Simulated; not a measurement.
Someone proposes this structure and relaxes it. Mo2O3, start arrangement: planar ring, atoms in the order O-O-O-Mo-Mo.

```xyz
5

O      1.7774     0.0000     0.0000
O      0.5492     1.6904     0.0000
O     -1.4379     1.0447     0.0000
Mo    -1.4379    -1.0447     0.0000
Mo     0.5492    -1.6904     0.0000
```
Charge 0, spin multiplicity 1.

Level of theory: PBE0-D3(BJ)/def2-TZVP with def2 ECPs, restricted.

After 7 energy evaluations the energy has fallen by 123.9 kcal/mol and the atoms rearrange to a network that is planar, 5 bonds (2 Mo with 2 neighbours, 3 O with 2 neighbours). Against the start: Newly counted as bonds: O1–O2 (2.09 → 1.42 Å), O2–O3 (2.09 → 1.42 Å). The end point (C2v): saddle of order 2, 211i, 118i cm⁻¹. The lowest imaginary mode moves mainly O2, O1, O3. The symmetry of the start probably held the run here.
Pushed off the saddle, the structure relaxes by a further 2.13 kcal/mol and now the bonds are those of the previous point: three-dimensional, 5 bonds (2 Mo with 2 neighbours, 3 O with 2 neighbours) (now against before: another conformation, Mo–O–O–O torsions 44° against 0°). The end point (Cs): first-order saddle, 75i cm⁻¹. The lowest imaginary mode moves mainly O1, O3.
Pushed off the saddle, the structure relaxes by a further 0.06 kcal/mol and now the bonds are those of the previous point: three-dimensional, 5 bonds (2 Mo with 2 neighbours, 3 O with 2 neighbours) (now against before: another conformation or arrangement). The end point (C1): minimum.

Final geometry:
Distances (Å): O1–O2 1.384, O1–Mo5 1.946, O2–O3 1.431, O3–Mo4 1.903, Mo4–Mo5 1.982; angles (°): O2–O1–Mo5 112.2, O1–O2–O3 107.1, O2–O3–Mo4 114.4, O3–Mo4–Mo5 94.9, O1–Mo5–Mo4 93.1.

Another start of this set ends 155.3 kcal/mol lower at this level (three-dimensional, 5 bonds (1 Mo with 2 neighbours, 1 Mo with 3 neighbours, 1 O with 1 neighbour, 2 O with 2 neighbours); C1). Spin–orbit coupling is left out, which matters for heavy atoms. The multiplicity was held at 1; other spin states were not compared, and one may lie lower. Bonds are judged by distance (1.2 times the sum of covalent radii, 1.32 for bridging hydrogen, 1.5 where pieces are held stiffly; atoms across a flat four-ring of two O, N, S or halogen bridges, and doubly bridged s-block atoms, are not joined).
